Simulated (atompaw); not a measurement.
# Building the PAW (atompaw) potential for Sn (PBE, scalar-relativistic).

The input file (atompaw 4.2.0.5):

```
Sn 50
GGA-PBE scalarrelativistic loggrid 1500 logderivrange -5 5 251
5 5 4 0 0 0
5 1 0
0 0 0
c
c
c
c
v
c
c
c
v
c
v
2
1.95 1.70 1.90 1.20
y
-1.15
n
y
0.15
n
y
2.2
n
custom rrkj gramschmidtortho sinc
bessel
1.95
1.95
1.95
1.95
1.95
1.95
PWSCFOUT
UPFDX 0.0125d0 UPFXMIN -7.d0 UPFZMESH 50.d0
END
```

Command:

```bash
atompaw < Sn.input > Sn.log
```

The program printed (summary file):

```
Completed calculations for Sn (AE)

 Exchange-correlation type: GGA, Perdew-Burke-Ernzerhof

 Radial integration grid is logarithmic
 r0 =   1.7396511E-04 h =   8.6982553E-03   n =      1500 rmax =   8.0000000E+01

 Scalar relativistic calculation

 AEatom converged in  23 iterations
   nz     =  50.00
   delta  =       5.569958842683E-17

 All Electron Orbital energies:
  n  l      occupancy      energy
  1  0      2.0000000E+00 -2.1338080E+03
  2  0      2.0000000E+00 -3.2322144E+02
  3  0      2.0000000E+00 -6.3411667E+01
  4  0      2.0000000E+00 -1.1126679E+01
  5  0      2.0000000E+00 -1.9176885E+00
  2  1      6.0000000E+00 -2.9028355E+02
  3  1      6.0000000E+00 -5.2648656E+01
  4  1      6.0000000E+00 -7.8756073E+00
  5  1      0.0000000E+00 -1.3076698E+00
  3  2      1.0000000E+01 -3.6082807E+01
  4  2      1.0000000E+01 -3.1757765E+00

 Total energy
   Total                    :   -12352.87386626864463

 ---
 Completed calculations for Sn (SC)

 Exchange-correlation type: GGA, Perdew-Burke-Ernzerhof

 Radial integration grid is logarithmic
 r0 =   1.7396511E-04 h =   8.6982553E-03   n =      1500 rmax =   8.0000000E+01

 Scalar relativistic calculation

 SCatom converged in   2 iterations
   nz     =  50.00
   delta  =       8.349920538715E-17

 Valence Electron Orbital energies:
  n  l      occupancy      energy
   5  0      2.0000000E+00 -1.9176886E+00
   5  1      0.0000000E+00 -1.3076698E+00
   4  2      1.0000000E+01 -3.1757765E+00

 Total energy
   Total                    :   -12352.87386626121042
   Valence                  :     -440.23845039413186

 PAW parameters:
       lmax =            2
         rc =    1.9499126970022849
        irc =         1073
   rc_shape =    1.7113770483216604
    rc_vloc =    1.9162813758640209
    rc_core =    1.2084346274805131
   Vloc: truncated form - Vps(r)=A.sin(qr)/r for r<rc
   Projector type: RRKJ pseudization + Gram-Schmidt ortho.
   Sinc^2 compensation charge shape zeroed at   1.7114E+00

 Number of basis functions     6
 No.   n  nodes  l      Energy         Cp coeff         Occ
  1    5    4    0   -0.1917689E+01  0.1000000E+01  0.2000000E+01
  2  999    5    0   -0.1150000E+01  0.3367702E-02  0.0000000E+00
  3    5    3    1   -0.1307670E+01  0.1000000E+01  0.0000000E+00
  4  999    4    1    0.1500000E+00  0.1202810E-01  0.0000000E+00
  5    4    1    2   -0.3175776E+01  0.1000000E+01  0.1000000E+02
  6  999    2    2    0.2200000E+01  0.2185478E+00  0.0000000E+00

 Eigenvalues of overlap operator (in the basis of projectors):
    1        1.12796829E+00
    2        1.27984373E+00
    3        1.45916229E+00
    4        2.08031653E+00
    5        6.64900582E+00
    6        3.75249982E+01

 Orbital leakage outside PAW augmentation regions
   orb  is_core?  %out_of_sphere
   1 0    T           0.00
   2 0    T           0.00
   3 0    T           0.00
   4 0    T           0.15
   5 0    F          61.45
   2 1    T          -0.00
   3 1    T           0.00
   4 1    T           0.53
   5 1    F          79.09
   3 2    T           0.00
   4 2    F           4.99

 Summary of PAW energies
   Total valence energy     :   -440.23850320445507
   Smooth energy            :     42.37973099322512
   One center               :   -482.61823419768018
   Smooth kinetic           :     27.46082875073668
   Vloc energy              :     10.25891368527538
   Smooth exch-corr         :    -19.65606300778083
   One-center xc            :   -308.99189702130866
```

The run took about 1.3 s on one core of a shared server CPU.
